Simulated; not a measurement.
# A rate constant, worked out

An elementary step of SiN2H4F2, closed shell (SiN₂H₄F₂ ([NH2][Si]([NH2])([F])[F]) → SiNHF₂ ([NH][Si]([F])[F]) + NH₃ (still joined by a long Si–N bond); Si–N, N–H broken or loosened, N–H formed or tightened). The start structure is the reactant molecule, and the electronic barrier above it is 2.432 eV by CCSD(T) at an estimated basis limit (MP2 extrapolated from triple and quadruple zeta, plus CCSD(T) − MP2 in triple zeta). Program: an electronic-structure code. Basis: def2-TZVPP and def2-QZVPP. Cores are frozen in the correlated methods. Extrapolation: Hartree–Fock as exp(−7.88 √X), correlation as X^−2.97. Harmonic wavenumbers at PBE0-D4/def2-TZVP, in cm⁻¹:

Start: 215, 231, 249, 333, 354, 355, 374, 386, 431, 767, 804, 824, 928, 978, 1000, 1578, 1581, 3629, 3630, 3726, 3727.

Saddle: 1301i, 181, 284, 306, 369, 372, 406, 544, 725, 810, 826, 863, 910, 954, 1154, 1420, 1561, 1970, 3546, 3637, 3717.

Work out the transition-state-theory rate constant at 400 K from these numbers alone (harmonic vibrations; rotation, path degeneracy and anharmonicity left out), and the Wigner tunnelling factor. Use 1 cm⁻¹ = 1.2398 × 10⁻⁴ eV and k_B = 8.617 × 10⁻⁵ eV/K.

Zero-point energies, half the sums: start 26100/2 cm⁻¹ = 1.6180 eV; saddle, real modes only, 24555/2 cm⁻¹ = 1.5222 eV.
Barrier with zero-point energy: 2.432 + 1.5222 − 1.6180 = 2.3362 eV.
k_BT = 0.03447 eV, so the barrier is 67.78 k_BT.
Vibrational partition functions from the zero-point level, ln q = −Σ ln(1 − exp(−hν/k_BT)): start 3.834, saddle 2.946.
k = (k_BT/h) exp(ln q‡ − ln q) exp(−E0/k_BT), with log₁₀(k_BT/h in s⁻¹) = 12.92: log₁₀ k = 12.92 + (-0.888 − 67.78)/2.3026 = -16.90, so k ≈ 1 × 10^(-17) s⁻¹.
Wigner factor: 1 + (hν‡/k_BT)²/24 = 1 + (4.68)²/24 = 1.91, too large for this simple formula to be trusted. A change of 1 kcal/mol (0.043 eV) in the barrier would change k by a factor of 3.5 at this temperature.

The T1 diagnostic stays at or below 0.013.

Labels in which every atom is bracketed show which atoms are joined, not bond orders.

For scale, one of the runs: CCSD(T)/def2-TZVPP, 222 basis functions, launched by `dft run in.yaml --threads 4 --pin off --events-out ev --progress --plain --max-ram 9574MiB`. Hardware: 4 CPU threads of an Arm Neoverse V2, shared host. Wall time 110 s; peak host memory 3.7 GiB.
